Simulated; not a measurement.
`O=CO[SiH2][SiH2]O` + `C#C[SiH3]` → `C#C[SiH2]C=O` + `O[SiH2][SiH2]O`  (formal exchange of groups at a C–O bond)

Calculated with an electronic-structure code (gas phase, PBE0-D4/def2-TZVP geometries, no zero-point term in ΔE). CCSD(T)/CBS is the MP2 limit (def2-TZVPP, def2-QZVPP) plus CCSD(T) − MP2 in def2-TZVPP, frozen cores. Functionals use def2-TZVPP. B3LYP here is the variant with VWN-RPA as its local correlation; programs differ in this. One conformer a species, not always the lowest.

| level | ΔE (kcal/mol) | difference from CCSD(T)/CBS |
| --- | --- | --- |
| PBE-D4 | 18.1 | 2.1 |
| r2SCAN-D4 | 19.3 | 3.3 |
| PBE0-D4 | 18.4 | 2.4 |
| B3LYP-D4 | 17.9 | 1.9 |
| ωB97X-V | 18.5 | 2.5 |
| ωB97M-V | 17.7 | 1.7 |
| B2PLYP | 17.3 | 1.3 |
| PBE | 17.4 | 1.4 |
| r2SCAN | 19.1 | 3.1 |
| PBE0 | 17.8 | 1.8 |
| B3LYP | 16.9 | 0.9 |
| HF/def2-TZVPP | 18.7 | 2.7 |
| MP2/def2-TZVPP | 17.3 | 1.3 |
| SCS-MP2/def2-TZVPP | 16.7 | 0.7 |
| CCSD/def2-TZVPP | 16.7 | 0.7 |
| CCSD(T)/def2-TZVPP | 17.2 | 1.2 |
| HF/def2-QZVPP | 18.6 | 2.6 |
| MP2/def2-QZVPP | 16.6 | 0.6 |
| SCS-MP2/def2-QZVPP | 15.9 | -0.1 |
| HF/CBS(def2) | 18.5 | 2.5 |
| MP2/CBS(def2) | 16.1 | 0.1 |
| CCSD/CBS(def2) | 15.5 | -0.5 |
| CCSD(T)/CBS | 16.0 | 0 |

Largest T1 diagnostic among the species: 0.015.

In def2-TZVPP, CCSD(T) changes the Hartree–Fock value by −1.5 kcal/mol (the triples alone add +0.5 kcal/mol) and MP2 changes it by −1.4 kcal/mol. The D4 term adds +1.0 kcal/mol with B3LYP and +0.6 kcal/mol with PBE0; it sums over pairs of atoms, weighted by their polarisabilities, and B3LYP, whose exchange is more repulsive, gets the larger term.

CCSD(T)/CBS has its own doubt, a few kJ/mol and more with outer-core shells, so smaller differences from it don't rank the levels.

Wall times of runs on species here (7 to 12 atoms): PBE-D4/def2-TZVPP single point (4 runs), 0.85 to 4.3 s each on 2 threads, plus one NVIDIA H100 GPU for one of the runs; PBE0-D4/def2-TZVP vibrational analysis (3 runs), 29 s to 3.2 min each on 2 threads. They ran on AMD EPYC 7R13 or Arm Neoverse V1 (where recorded). Some hosts and some GPUs were shared, so the times are rough. The program was a development build.
